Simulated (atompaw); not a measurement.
How hard is this Ac PAW (atompaw) potential?

atompaw 4.2.0.5 input, output lines left out:

```
Ac 89
LDA-PW loggrid 2001 logderivrange -4 5 226
7 7 6 5 0 0
7 1 0
6 2 1
5 3 0
0 0 0
c
c
c
c
c
v
v
c
c
c
c
v
v
c
c
c
v
c
v
3
3.00 2.60 2.50 2.05
n
n
y
3.95
n
y
4.3
n
custom rrkj gramschmidtortho gaussian
bessel
3.00
3.00
3.00
3.00
3.00
3.00
3.00
0.45
```

The pseudo-atom Hamiltonian at the reference potential is diagonalised in spherical Bessel functions j_l(qr) that vanish at 20 bohr, with q² up to the cutoff. All-electron valence levels (Ry): 6s -2.3937, 7s -0.2532, 6p -1.4888, 7p -0.1087, 6d -0.2755, 5f -0.4167.

**Question.** How do the lowest levels (Ry) of each channel move with the cutoff, and are there ghosts?

**Answer.**

```json
{"cutoff (Ry)": "8", "s #1": "-2.3935", "s #2": "-0.2518", "p #1": "-1.4874", "p #2": "-0.1002", "p #3": "0.0478", "d #1": "-0.2711", "f #1": "-0.3232", "Σ f·Δε (mRy)": "16.2"}
{"cutoff (Ry)": "10", "s #1": "-2.3935", "s #2": "-0.2529", "p #1": "-1.4885", "p #2": "-0.1047", "p #3": "0.0461", "d #1": "-0.2749", "f #1": "-0.3873", "Σ f·Δε (mRy)": "3.3"}
{"cutoff (Ry)": "12", "s #1": "-2.3936", "s #2": "-0.2532", "p #1": "-1.4886", "p #2": "-0.1077", "p #3": "0.0448", "d #1": "-0.2754", "f #1": "-0.4106", "Σ f·Δε (mRy)": "2.0"}
{"cutoff (Ry)": "15", "s #1": "-2.3937", "s #2": "-0.2532", "p #1": "-1.4888", "p #2": "-0.1086", "p #3": "0.0443", "d #1": "-0.2755", "f #1": "-0.4164", "Σ f·Δε (mRy)": "0.6"}
{"cutoff (Ry)": "18", "s #1": "-2.3937", "s #2": "-0.2532", "p #1": "-1.4888", "p #2": "-0.1086", "p #3": "0.0443", "d #1": "-0.2755", "f #1": "-0.4164", "Σ f·Δε (mRy)": "0.3"}
{"cutoff (Ry)": "21", "s #1": "-2.3937", "s #2": "-0.2532", "p #1": "-1.4888", "p #2": "-0.1087", "p #3": "0.0443", "d #1": "-0.2756", "f #1": "-0.4165", "Σ f·Δε (mRy)": "0.2"}
{"cutoff (Ry)": "400", "s #1": "-2.3937", "s #2": "-0.2532", "p #1": "-1.4888", "p #2": "-0.1087", "p #3": "0.0443", "d #1": "-0.2756", "f #1": "-0.4167", "Σ f·Δε (mRy)": "0.0"}
```

Result: no extra level below or beside the all-electron valence levels (s, p, d, f tested); 10 mRy is reached at 10 Ry and 1 mRy at 15 Ry.

The atompaw run behind this took 2.3 s (wall time) on one thread (processor not recorded).
